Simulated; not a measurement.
Species: Fm XXXVII. Configuration: [Kr] 4d10 4f14 5s2 5p2 (the NIST ground configuration). Method: Dirac Kohn-Sham, exchange-only PBE, spin-unpolarised, spherical densities, finite nucleus; open shells fill j = l - 1/2 first; Fermi nuclear charge, rms radius 5.89 fm (estimated from 0.836 A^(1/3) + 0.57 fm); computed with a radial shooting solver on a logarithmic mesh with Libxc functionals.

Spin-orbit splittings of the eigenvalues, e(l+1/2) - e(l-1/2), with zeta = 2 splitting/(2l+1) and mean radii in bohr:

shell  occ.  splitting (eV)  zeta (eV)  <r> j=l-1/2  <r> j=l+1/2
2p        6            5850       3900      0.03949      0.05087
3p        6            1382      921.5       0.1206       0.1409
3d       10           266.3      106.5       0.1208       0.1266
4p        6           384.0      256.0       0.2732       0.3102
4d       10           69.40      27.76       0.3024       0.3127
4f       14               ?          ?       0.2919       0.2966
5p        2           126.9      84.63       0.5337       0.5876
5d        0           23.19      9.275       0.6038       0.6177

Estimate the 4f splitting.

Answer. 19.87 eV (zeta = 5.677 eV).

The run behind this needed 0.14 s of wall time on one thread (processor not recorded).
